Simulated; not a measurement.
Consider the substitution at a C–Ge bond: `C#[C][GeH2][C]#C` + NH₃ → `C#CN` + `C#[C][GeH3]`.

Program: an electronic-structure code. Geometries: PBE0-D4/def2-TZVP. ΔE: electronic, gas phase. CCSD(T)/CBS is the MP2 limit (def2-TZVPP, def2-QZVPP) plus CCSD(T) − MP2 in def2-TZVPP, frozen cores. This one scheme is used for every species. Functionals use def2-TZVPP. HSE06 is defined as in plane-wave codes. For Ge outer-core shells are correlated without core-valence functions, which leaves a few kJ/mol of doubt a bond. Scalar relativity is left out up to krypton. Each species was taken in one conformer, which may not be the lowest.

`C#[C][GeH2][C]#C`:

```xyz
9

C     0.485    2.332    1.172
C     0.623    1.250    0.662
Ge    0.866   -0.453   -0.137
C    -0.831   -1.141   -0.631
C    -1.902   -1.591   -0.949
H     0.360    3.290    1.622
H     1.733   -0.303   -1.390
H     1.516   -1.398    0.879
H    -2.851   -1.986   -1.230
```

NH₃:

Cartesian coordinates in Å:
```
N 0.122 -0.181 0.179
H -0.694 -0.583 -0.267
H -0.183 0.663 0.648
H 0.755 0.101 -0.559
```

`C#CN`:

```xyz
6

C    -0.082    1.437   -0.138
C     0.054    0.249   -0.016
N     0.272   -1.069    0.127
H    -0.207    2.486   -0.246
H    -0.117   -1.477    0.964
H     0.079   -1.625   -0.693
```

`C#[C][GeH3]`:

Cartesian coordinates in Å:
```
C 0.137 -1.493 -1.329
C 0.054 -0.595 -0.530
Ge -0.075 0.820 0.730
H 0.210 -2.288 -2.036
H 0.796 1.986 0.249
H -1.541 1.258 0.827
H 0.419 0.313 2.089
```

Is it downhill or uphill in electronic energy at CCSD(T)/CBS, and by how much? (Best estimate.)

Computed: Uphill: ΔE = +19.0 kcal/mol.

What do these levels give: PBE-D4, B97M-V, PBE, revPBE, HSE06, HF/def2-QZVPP? (An estimate is asked.)

The calculation gave: PBE-D4 12.7, B97M-V 14.7, PBE 12.2, revPBE 13.1, HSE06 13.0, HF/def2-QZVPP 15.9 kcal/mol.

Largest T1 diagnostic among the species: 0.013.

From PBE to PBE0 (25 % exact exchange), in def2-TZVPP and without D4, ΔE moves by +0.7 kcal/mol. At CCSD(T), def2-SVP lies −5.5 kcal/mol from the extrapolated value and def2-TZVPP +0.5 kcal/mol.

Wall times of runs on species here (4 to 9 atoms): PBE0-D4/def2-TZVPP single point (4 runs), 0.46 to 2.6 s each on 2 to 4 threads; CCSD(T)/def2-SVP single point (4 runs), 0.4 to 6 s each on 2 to 4 threads; B97M-V/def2-TZVPP single point (4 runs), 1.2 to 8 s each on 2 to 4 threads; CCSD(T)/def2-TZVPP single point (4 runs), 1.6 s to 2 min each on 2 to 4 threads; MP2/def2-QZVPP single point (2 runs), 13 to 18 s each on 2 to 4 threads; CCSD(T)/def2-QZVPP single point (2 runs), 10 s to 2.9 min each on 2 threads. They ran on AMD EPYC 7R13 or Arm Neoverse V1 (where recorded). Some hosts were shared, so the times are rough. The program was a development build.
